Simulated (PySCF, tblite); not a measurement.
Species: C4H10FGeN.
Atom-mapped SMILES: `[CH3:1][NH:2][Ge@@H:3]1[CH2:4][CH2:5][C@@H:6]1[F:7]` (hydrogens: H8, H9, H10 on C1; H11 on N2; H12 on Ge3; H13, H14 on C4; H15, H16 on C5; H17 on C6)

Jobs on this species (17 atoms, 82 electrons) with PySCF (density fitting) and tblite. Hardware of each: an Arm Neoverse N1 with one thread, no GPU, on a shared host. Other jobs ran on the host; a repeat could differ by tens of per cent or more.

```json
{"level and settings": "CAM-B3LYP/def2-SVPD", "work": "8 singlets by full TDDFT, 3 Tamm–Dancoff triplets, polarisability", "basis functions": "241", "SCF cycles": "?", "wall time": "?"}
{"level and settings": "PBE0/pcSseg-1", "work": "shieldings, ring-centre shieldings, charges and field gradients", "basis functions": "193", "SCF cycles": "12", "wall time": "64 s"}
{"level and settings": "GFN2-xTB", "work": "Hessian by finite differences", "basis functions": "–", "SCF cycles": "–", "wall time": "–"}
{"level and settings": "GFN2-xTB", "work": "L-BFGS relaxation", "basis functions": "–", "SCF cycles": "–", "wall time": "–"}
```

Task: Fill in the missing figures.

Result: 
- CAM-B3LYP/def2-SVPD; 8 singlets by full TDDFT, 3 Tamm–Dancoff triplets, polarisability: 2.2 min, 11 SCF cycles
